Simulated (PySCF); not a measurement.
Field gradients from PBE0/pcSseg-1 densities (PySCF, non-relativistic) at PBE0-D3(BJ)/def2-SVP geometries, isolated species, one conformer each; χzz is the principal value of largest magnitude, with Q(14N) = 0.02044 b, Q(79Br) = 0.313 b, Q(11B) = 0.04059 b. With a basis this small, the couplings can be 20 % off.

(1) These 14N couplings (χzz in MHz, η) are listed in rising order: (-6.218, 0.02); (-4.926, 0.38); (-4.502, 0.83); (-3.360, 0.77); (-2.994, 0.06); (0.191, 0.45). Assign them to: the aniline-type nitrogen of `CN1CCCCc2ccccc21`; the silicon-bound nitrogen of `CCN[SiH2]OC(C)C`; N12 (pyridine-type nitrogen) in `[CH3:1][c:2]1[cH:3][cH:4][c:5](-[c:6]2[cH:7][c:8]([Cl:9])[n:10]([CH3:11])[n:12]2)[cH:13][cH:14]1`; the nitrogen bonded to B and 3 C of `CCC[C@H]1C[BH2-][N+](C)(C)C1`; the ammonium nitrogen of `C1CC[N+]2(C1)CCCC2`; the boron-bound nitrogen of `CN(C)BC[SiH3]`.

(2) These 79Br couplings (χzz in MHz, η) are listed in rising order: (346.2, 0.02); (563.2, 0.02); (598.3, 0.03). Assign them to: the bromine bonded to Si of `C[SiH2]Br`; the alkyl bromine of `[SiH3]CBr`; the alkyl bromine of `FC(F)Br`.

(3) Rank these 11B sites by the size of the quadrupole coupling, smallest first.
A. The boron bonded to O and 3 H of `[H]B([H])([H])<-O(CC)CC`
B. The three-coordinate boron of `CN(C)BC[SiH3]`
C. The four-coordinate boron of `CCC[C@H]1C[BH2-][N+](C)(C)C1`

Answers

(1) -6.218 MHz, η 0.02: the aniline-type nitrogen of `CN1CCCCc2ccccc21`; -4.926 MHz, η 0.38: the silicon-bound nitrogen of `CCN[SiH2]OC(C)C`; -4.502 MHz, η 0.83: N12 (pyridine-type nitrogen) in `[CH3:1][c:2]1[cH:3][cH:4][c:5](-[c:6]2[cH:7][c:8]([Cl:9])[n:10]([CH3:11])[n:12]2)[cH:13][cH:14]1`; -3.360 MHz, η 0.77: the boron-bound nitrogen of `CN(C)BC[SiH3]`; -2.994 MHz, η 0.06: the nitrogen bonded to B and 3 C of `CCC[C@H]1C[BH2-][N+](C)(C)C1`; 0.191 MHz, η 0.45: the ammonium nitrogen of `C1CC[N+]2(C1)CCCC2`.

(2) 346.2 MHz, η 0.02: the bromine bonded to Si of `C[SiH2]Br`; 563.2 MHz, η 0.02: the alkyl bromine of `FC(F)Br`; 598.3 MHz, η 0.03: the alkyl bromine of `[SiH3]CBr`.

(3) C (2.516 MHz), A (3.442 MHz), B (3.662 MHz).

All sites together:

| nucleus | site | Vzz (au) | η | χzz (MHz) |
| --- | --- | --- | --- | --- |
| 14N | the aniline-type nitrogen of CN1CCCCc2ccccc21 | -1.295 | 0.02 | -6.218 |
| 14N | the silicon-bound nitrogen of CCN[SiH2]OC(C)C | -1.026 | 0.38 | -4.926 |
| 14N | N12 (pyridine-type nitrogen) in [CH3:1][c:2]1[cH:3][cH:4][c:5](-[c:6]2[cH:7][c:8]([Cl:9])[n:10]([CH3:11])[n:12]2)[cH:13][cH:14]1 | -0.937 | 0.83 | -4.502 |
| 14N | the nitrogen bonded to B and 3 C of CCC[C@H]1C[BH2-][N+](C)(C)C1 | -0.623 | 0.06 | -2.994 |
| 14N | the ammonium nitrogen of C1CC[N+]2(C1)CCCC2 | 0.040 | 0.45 | 0.191 |
| 14N | the boron-bound nitrogen of CN(C)BC[SiH3] | -0.700 | 0.77 | -3.360 |
| 79Br | the bromine bonded to Si of C[SiH2]Br | 4.707 | 0.02 | 346.2 |
| 79Br | the alkyl bromine of [SiH3]CBr | 8.135 | 0.03 | 598.3 |
| 79Br | the alkyl bromine of FC(F)Br | 7.658 | 0.02 | 563.2 |
| 11B | the boron bonded to O and 3 H of [H]B([H])([H])<-O(CC)CC | 0.361 | 0.03 | 3.442 |
| 11B | the four-coordinate boron of CCC[C@H]1C[BH2-][N+](C)(C)C1 | 0.264 | 0.01 | 2.516 |
| 11B | the three-coordinate boron of CN(C)BC[SiH3] | 0.384 | 0.13 | 3.662 |

Run times: 10 timed runs behind this (PBE0/pcSseg-1 NMR shielding; inputs of 5 to 30 atoms) needed 5.2 to 99 s of wall time each (median 40 s), on 1 to 2 threads of various AMD EPYC, Arm Neoverse and Intel Xeon processors (where recorded). Some hosts were shared with other jobs, which can slow a run.
